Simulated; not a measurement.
`[SiH3]B1C[SiH]1[SiH3]` + H–F → `F[SiH]1CB1[SiH3]` + SiH₄  (cleavage of the Si–Si bond)

Computed with an electronic-structure code on PBE0-D4/def2-TZVP structures; ΔE is electronic, products minus reactants. CCSD(T)/CBS is the MP2 limit (def2-TZVPP, def2-QZVPP) plus CCSD(T) − MP2 in def2-TZVPP, frozen cores. This one scheme is used for every species. DFT in def2-TZVPP. B3LYP here is the variant with VWN-RPA as its local correlation; programs differ in this.

(1) Is it downhill or uphill in electronic energy at CCSD(T)/CBS, and by how much? (An estimate is asked.)

(2) What do these levels give: B2PLYP, PBE, r2SCAN, B3LYP, MP2/def2-TZVPP, SCS-MP2/def2-TZVPP, CCSD(T)/def2-TZVPP, HF/def2-QZVPP, MP2/def2-QZVPP, SCS-MP2/def2-QZVPP, HF/CBS(def2), MP2/CBS(def2)? (Estimate.)

Largest T1 diagnostic among the species: 0.015.

Results:

(1) The program gave: Downhill: ΔE = -118.5 kJ/mol.

(2) The program gave: B2PLYP -132.9, PBE -110.5, r2SCAN -123.7, B3LYP -134.9, MP2/def2-TZVPP -124.9, SCS-MP2/def2-TZVPP -131.9, CCSD(T)/def2-TZVPP -120.5, HF/def2-QZVPP -149.7, MP2/def2-QZVPP -124.5, SCS-MP2/def2-QZVPP -131.3, HF/CBS(def2) -150.0, MP2/CBS(def2) -122.8 kJ/mol.

The D4 term adds +9.7 kJ/mol with B3LYP and +5.6 kJ/mol with PBE0; it sums over pairs of atoms, weighted by their polarisabilities, and B3LYP, whose exchange is more repulsive, gets the larger term. In def2-TZVPP, CCSD(T) changes the Hartree–Fock value by +26.9 kJ/mol (the triples alone add +4.1 kJ/mol) and MP2 changes it by +22.6 kJ/mol.

Wall-clock times of runs on species here (2 to 14 atoms): PBE0-D4/def2-TZVPP single point (4 runs), 0.15 to 4.1 s each; CCSD(T)/def2-TZVPP single point (4 runs), 0.25 s to 13 min each. They ran on 2 to 4 threads of Arm Neoverse V1 or Arm Neoverse V2 (where recorded). Some hosts were shared with other jobs. The program was a development build.
